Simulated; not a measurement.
Reactions of CH3ClO2Si, SMILES `O[Si]1(Cl)CO1`.

Computed with an electronic-structure code on PBE0-D4/def2-TZVP structures; ΔE is electronic, products minus reactants. CCSD(T)/CBS adds triple-zeta CCSD(T) − MP2 to the extrapolated MP2 energy (def2 sets, frozen cores). This one scheme is used for every species. DFT in def2-TZVPP. Elements past krypton have def2 core potentials. For In, Sc outer-core shells are correlated without core-valence functions, which leaves a few kJ/mol of doubt a bond. Scalar relativity is left out up to krypton. Each species was taken in one conformer, which may not be the lowest.

```csv
reaction,MP2/CBS(def2) (kJ/mol),PBE-D4 (kJ/mol),PBE0-D4 (kJ/mol),CCSD/CBS(def2) (kJ/mol)
`O[Si]1(Cl)CO1` + H₂O → `O[Si]1(O)CO1` + HCl,-6,-4,-6,-12
`O[Si]1(Cl)CO1` + `O[SiH3]` → `[SiH3]O[Si]1(Cl)CO1` + H₂O,-21,-14,-17,-22
`O[Si]1(Cl)CO1` + `O[SiH3]` → `O[Si]1(O[SiH3])CO1` + HCl,-26,-18,-23,-34
`O[Si]1(Cl)CO1` + `C[O][Sc]([OH])[OH]` → `CO[Si]1(Cl)CO1` + `[OH][Sc]([OH])[OH]`,5,7,6,5
`O[Si]1(Cl)CO1` + `NC(S)O[SiH3]` → `N[Si]1(Cl)CO1` + `OC(S)O[SiH3]`,45,40,41,43
`O[Si]1(Cl)CO1` + `[SiH3][O][In]([SH])[Cl]` → `[SiH3]O[Si]1(Cl)CO1` + `[OH][In]([SH])[Cl]`,-1,-5,-4,-2
`O[Si]1(Cl)CO1` → `ClC1O[SiH2]O1`,139,125,124,131
`O[Si]1(Cl)CO1` + `[F][In]([F])[O][SiH3]` → `O[Si]1(O[SiH3])CO1` + `[F][In]([F])[Cl]`,-95,-94,-103,-104
`O[Si]1(Cl)CO1` + H₂ → `Cl[SiH]1CO1` + H₂O,90,79,80,82
`O[Si]1(Cl)CO1` + `F[Si@H]1N[C@@H]1[SiH3]` → `O[Si]1(F)CO1` + `[SiH3][C@@H]1N[Si@H]1Cl`,-6,-3,-5,-7
```

Q: Give the CCSD(T)/CBS values in the same order. (An estimate is asked.)

A: the program gave: -10, -21, -31, 6, 44, -1, 131, -99, 84, -6 kJ/mol.

Largest T1 diagnostic: 0.017, for `[F][In]([F])[O][SiH3]`.

Wall-clock times of runs on species here (2 to 12 atoms): PBE-D4/def2-TZVPP single point (23 runs), 0.1 to 5.5 s each on 2 to 4 threads, plus one NVIDIA H100 GPU for one of the runs; PBE0-D4/def2-TZVP vibrational analysis (15 runs), 0.15 s to 3 min each on 2 to 4 threads. They ran on various AMD EPYC and Arm Neoverse processors (where recorded). Some hosts and some GPUs were shared with other jobs. The program was a development build.
